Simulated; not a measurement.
Reactions of `CCC(=O)OC`.

Gas-phase electronic energies from the program, PBE0-D4/def2-TZVP geometries. CBS: MP2 limit from def2 TZ/QZ plus the TZ coupled-cluster correction, frozen cores. This one scheme is used for every species, atoms too. Functionals use def2-TZVPP. No spin–orbit coupling; open shells (•) take unrestricted orbitals. Spin–orbit coupling would lower the free atoms: a little for C, O. One conformer a species, not always the lowest.

| reaction | CCSD(T)/CBS(def2) (eV) |
| --- | --- |
| `CCC(=O)OC` + `C#N` → `COC(=O)CC#N` + CH₄ | -0.18 |
| `CCC(=O)OC` + ethanol → `CCOC(=O)CC` + CH₃OH | 0.00 |
| `CCC(=O)OC` + `OBF` → `CCOBF` + `COC=O` | ? |
| `CCC(=O)OC` + `C[SiH](O)F` → `CCO[SiH](C)F` + `COC=O` | 0.76 |
| `CCC(=O)OC` + H₂O → `CCC(=O)O` + CH₃OH | 0.18 |
| `CCC(=O)OC` → `[CH2]` (triplet) + `CCC(=O)O` | 4.07 |
| `CCC(=O)OC` → 4 C• + 8 H• + 2 O• | ? |
| `CCC(=O)OC` → `COC(C)=O` + `[CH2]` (triplet) | 4.53 |
| `CCC(=O)OC` + H₂O → `COC(=O)O` + ethane | ? |
| `CCC(=O)OC` + `OC(S)S` → `CSC(O)S` + `CCC(=O)O` | -0.40 |

(1) Fill in the missing values. (Best estimate.)

Largest T1 diagnostic: 0.015, for `COC=O`.

Results:

(1) Computed: `CCC(=O)OC` + `OBF` → `CCOBF` + `COC=O`: +0.75 eV; `CCC(=O)OC` → 4 C• + 8 H• + 2 O•: +59.89 eV; `CCC(=O)OC` + H₂O → `COC(=O)O` + ethane: -0.03 eV.

Wall-clock times of runs on species here: PBE0-D4/def2-TZVP vibrational analysis (17 runs), 0.8 s to 2.5 min each. They ran on 2 to 4 threads of various AMD EPYC and Arm Neoverse processors (where recorded), plus one NVIDIA H100 GPU for 2 of the runs. Some shared hosts and GPUs; development build.
